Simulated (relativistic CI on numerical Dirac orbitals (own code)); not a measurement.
**Sensitivity of the levels of Po⁵⁶⁺ to α**

Calculated at this level of theory: Dirac-Coulomb-Breit CI, KLI orbitals optimised for each configuration, derivatives by finite differences, unscaled Slater integrals, QED left out (own radial code, finite nucleus).

Configuration list (outside the closed core [Ne] 3s2): 3p6 3d10, 3p6 3d9 4s, 3p6 3d9 4p, 3p6 3d9 4d, 3p5 3d10 4s, 3p6 3d9 4f, 3p5 3d10 4p, 3p6 3d8 4s2. Levels of other configurations are missing.

With x = (α/α₀)² − 1 an excitation energy changes as ω = ω₀ + qx; K = 2q/ω₀ is the relative enhancement. Terms are leading LS components, so labels can repeat.

Lowest level 3p6 3d10 1S_0.

```tsv
Level	ω₀ (cm⁻¹)	q (cm⁻¹)	K
3p6 3d9 4s 3D_3	17479751	-3.121e+06	-0.357
3p6 3d9 4s 1D_2	17498539	-3.117e+06	-0.356
3p6 3d9 4s 3D_1	18467223	-2.114e+06	-0.229
3p6 3d9 4s 3D_2	18478615	-2.113e+06	-0.229
3p6 3d9 4p 3P°_2	18482605	-2.889e+06	-0.313
3p6 3d9 4p 3F°_3	18493737	-2.891e+06	-0.313
3p6 3d9 4p 3F°_2	19469489	-1.887e+06	-0.194
3p6 3d9 4p 3D°_1	19503632	-1.877e+06	-0.192
3p6 3d9 4p 3F°_4	20105909	-778200	-0.0774
3p6 3d9 4p 1D°_2	20122264	-780300	-0.0776
3p6 3d9 4p 1P°_1	20133563	-778500	-0.0773
3p6 3d9 4p 3D°_3	20154868	-774600	-0.0769
3p6 3d9 4p 3P°_0	21061733	234700	0.0223
3p6 3d9 4p 3P°_1	21102706	227500	0.0216
3p6 3d9 4p 3F°_3	21106629	228700	0.0217
3p6 3d9 4p 3D°_2	21131495	227500	0.0215
3p6 3d9 4d 3P_1	21521163	-690900	-0.0642
3p6 3d9 4d 3G_4	21568125	-689800	-0.064
3p6 3d9 4d 3D_2	21581959	-688800	-0.0638
3p6 3d9 4d 3F_3	21605601	-684900	-0.0634
3p6 3d9 4d 1P_1	21880472	-331500	-0.0303
3p6 3d9 4d 3G_5	21897328	-331800	-0.0303
3p6 3d9 4d 3D_3	21936525	-327600	-0.0299
```

At this charge energies of transitions that change n are usually good to better than 1 %, and those within a shell (Δn = 0) to a few per cent.
